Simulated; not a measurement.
Reactions of `C[SiH2][SiH](F)Cl`.

Computed with an electronic-structure code on PBE0-D4/def2-TZVP structures; ΔE is electronic, products minus reactants. CBS: MP2 limit from def2 TZ/QZ plus the TZ coupled-cluster correction, frozen cores. This one scheme is used for every species. DFT in def2-TZVPP. Elements past krypton have def2 core potentials. For Te outer-core shells are correlated without core-valence functions, which leaves a few kJ/mol of doubt a bond. One conformer a species, not always the lowest.

| reaction | PBE0-D4 (kcal/mol) | MP2/CBS(def2) (kcal/mol) | HF/CBS(def2) (kcal/mol) |
| --- | --- | --- | --- |
| `C[SiH2][SiH](F)Cl` + CH₃SH → `CS[SiH](F)Cl` + `C[SiH3]` | -15.7 | -19.7 | -17.6 |
| `C[SiH2][SiH](F)Cl` + H₂ → `F[SiH]([SiH3])Cl` + CH₄ | -6.1 | -4.7 | -11.7 |
| `C[SiH2][SiH](F)Cl` + H₂Te → `C[SiH2][TeH]` + `F[SiH2]Cl` | -14.4 | -20.1 | -18.2 |
| `C[SiH2][SiH](F)Cl` → `F[Si]Cl` + `C[SiH3]` | 36.9 | 36.0 | 30.1 |
| `C[SiH2][SiH](F)Cl` + H₂O → `C[SiH2][SiH](O)F` + HCl | 1.2 | 1.2 | -2.3 |
| `C[SiH2][SiH](F)Cl` + `BC` → `CB[SiH2]C` + `F[SiH2]Cl` | 5.0 | 4.2 | 3.5 |
| `C[SiH2][SiH](F)Cl` + H–F → `F[SiH](F)Cl` + `C[SiH3]` | -33.5 | -38.1 | -46.0 |
| `C[SiH2][SiH](F)Cl` → `C[SiH2]F` + `[SiH]Cl` | 50.4 | 49.1 | 40.1 |
| `C[SiH2][SiH](F)Cl` + SiH₄ → `C[SiH2][SiH](F)[SiH3]` + HCl | 24.1 | 28.9 | 30.7 |
| `C[SiH2][SiH](F)Cl` + CH₄ → `C[SiH2][SiH](C)F` + HCl | 25.7 | 27.1 | 27.7 |

(1) Give the CCSD(T)/CBS values in the same order. (Best estimate.)

Largest T1 diagnostic: 0.014, for `F[Si]Cl`.

## Answers

(1) The program gave: -17.3, -6.1, -16.9, 33.6, 0.3, 3.9, -37.2, 46.0, 26.4, 25.8 kcal/mol.

Wall times of runs on species here (2 to 14 atoms): PBE0-D4/def2-TZVPP single point (23 runs), 0.05 to 6 s each on 2 to 4 threads, plus one NVIDIA H100 GPU for one of the runs; PBE0-D4/def2-TZVP vibrational analysis (20 runs), 0.15 s to 4.6 min each on 2 to 4 threads. They ran on various AMD EPYC, Arm Neoverse and Intel Xeon processors (where recorded). Some hosts and some GPUs were shared, and the program was a development build.
